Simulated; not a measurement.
Values are calculated unless marked as measured or tabulated.
All-electron atom: the boron ion B3+ in 1s1 2s1 (not the ground configuration).

Level of theory: non-relativistic Kohn-Sham, r2SCAN, spin-polarised, spherical densities, point nucleus; open shells are filled with parallel spins first; meta-GGA in the generalised Kohn-Sham scheme (a radial shooting solver on a logarithmic mesh with Libxc functionals).

Energy parts (eV):
part                    energy
total                 -400.829
kinetic                400.647
electron-nucleus      -824.491
Hartree                 76.636
exchange-correlation   -53.620

Orbitals (lengths in bohr, moments of r in powers of bohr; <r^-3> diverges for s and p1/2):
orbital	occ.	eigenvalue (eV)	<r>	<r^-3>
1s up	1	-287.9128	0.3020	-
2s up	1	-54.6930	1.352	-
2p up	0	-49.0410	1.216	3.225

The highest occupied level is 2s up at -54.693 eV. The spin density at the nucleus is 43.35 e/bohr^3 (1s 39.80, 2s 3.55), a Fermi contact field of 2.27e+03 T. Spin moment in Bohr magnetons: 2. The density falls to 0.001 e/bohr^3 at r = 2.53 bohr. Summed over all electrons, <r^2> = 2.250 bohr^2, which gives a Langevin (diamagnetic) susceptibility term of -1.78 x 10^-6 cm^3/mol.

Cost: the run behind this took 0.07 s on one thread (processor not recorded).
